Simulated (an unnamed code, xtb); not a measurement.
One start relaxed at several levels (xtb for GFN2-xTB, else the unnamed code in def2-TZVP with def2 ECPs; the unnamed code runs restricted): TaO2Cl, start shape: pyramidal, angles summing to 284°.

```xyz
4

Ta     0.1721     0.6479     0.6019
O     -0.2561     1.2163    -1.3246
O     -1.5506    -0.4458     0.8347
Cl     1.6345    -1.4183    -0.1119
```
Charge 0, spin multiplicity 1.

Bonds are judged by distance (1.2 times the sum of covalent radii, 1.32 for bridging hydrogen, 1.5 where pieces are held stiffly; atoms across a flat four-ring of two O, N, S or halogen bridges, and doubly bridged s-block atoms, are not joined).

| level | first stationary point | lowering from it (kcal/mol) | final structure | point group | Cl–Ta bonds (Å) | O–Ta bonds (Å) | lowest mode (cm⁻¹) | rough cost (core-s, shared machine) |
|---|---|---|---|---|---|---|---|---|
| GFN2-xTB | minimum | 0.0 | same bonds, pyramidal, angles summing to 322° | Cs | 2.255 | 1.738 | 139 | - |
| PBE-D3(BJ) | minimum | 0.0 | same bonds, pyramidal, angles summing to 322° | Cs | 2.319 | 1.745 | 164 | 50 |

Spin–orbit coupling is left out, which matters for heavy atoms.
